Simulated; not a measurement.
# A basis-limit estimate, worked out

An elementary step of CH6AlFS, singlet (CH₄AlFS ([CH3][Al]([F])[SH]) + H₂ → CH₄AlF ([CH3][AlH][F]) + H₂S (still joined by a long Al–S bond); bonds formed: Al1–H6, S2–H5; bonds broken: H5–H6; bonds weakened to dative contacts: Al1–S2). “Start” is the structure reached by relaxing down from the saddle towards the reactants; PBE0-D4/def2-TZVP structures. The saddle:

```xyz
10
angstrom
Al 0.0464 -0.0368 0.5407
S 1.7339 1.1591 -0.6948
C -1.5431 -0.3885 -0.5049
F 0.0451 0.6043 2.0687
H 1.7636 -0.3198 -0.1505
H 1.2611 -1.2221 0.4401
H 2.2976 1.5772 0.4526
H -2.1255 0.5268 -0.6436
H -1.2905 -0.7785 -1.4947
H -2.1887 -1.1216 -0.0134
```

Computed with an electronic-structure code (basis: def2-TZVPP and def2-QZVPP); correlated methods freeze the cores.

Energies in eV:

| quantity | saddle | start |
| --- | --- | --- |
| Hartree–Fock, triple zeta (X = 3) | -21235.21326 | -21236.82739 |
| Hartree–Fock, quadruple zeta (X = 4) | -21235.91651 | -21237.53170 |
| MP2 correlation, X = 3 | -19.87417 | -19.51280 |
| MP2 correlation, X = 4 | -21.49595 | -21.13994 |
| CCSD(T) correlation, X = 3 | -21.79072 | -21.41199 |

(1) Work out the barrier at the basis limit: extrapolate Hartree–Fock as E(X) = E∞ + A exp(−7.88 √X) and the MP2 correlation as E(X) = E∞ + B X^−2.97 (the exponents that Neese and Valeev fitted for def2-TZVPP and QZVPP), then add CCSD(T) − MP2 in triple zeta.

T1 diagnostic: at most 0.012.

Results:

(1) Each step is linear, so take the differences first (saddle − start): Hartree–Fock 1.61413 (X = 3) and 1.61519 (X = 4); MP2 correlation -0.36137 and -0.35601; CCSD(T) correlation -0.37873.
Two points give E∞ = E(4) + w [E(4) − E(3)], with w = 1/(exp(7.88 (2 − √3)) − 1) = 0.1377 for Hartree–Fock and w = 1/((4/3)^2.97 − 1) = 0.7407 for the correlation.
Hartree–Fock: 1.61519 + 0.1377 × 0.00106 = 1.6153 eV.
MP2 correlation: -0.35601 + 0.7407 × 0.00536 = -0.3520 eV.
CCSD(T) − MP2: -0.37873 − (-0.36137) = -0.0174 eV.
Sum: 1.6153 + (-0.3520) + (-0.0174) = 1.2459 eV, or 28.73 kcal/mol. Plain CCSD(T) in triple zeta gives 1.2354 eV, so the larger basis shifts the result by 0.0105 eV.

Labels in which every atom is bracketed show which atoms are joined, not bond orders.

For scale, one of the runs: CCSD(T)/def2-TZVPP, 230 basis functions, launched by `dft run in.yaml --threads 4 --pin off --events-out ev --progress --plain --max-ram 9574MiB`. Hardware: 4 CPU threads of an Arm Neoverse V2, shared host. Wall time 70 s; peak host memory 3.8 GiB.
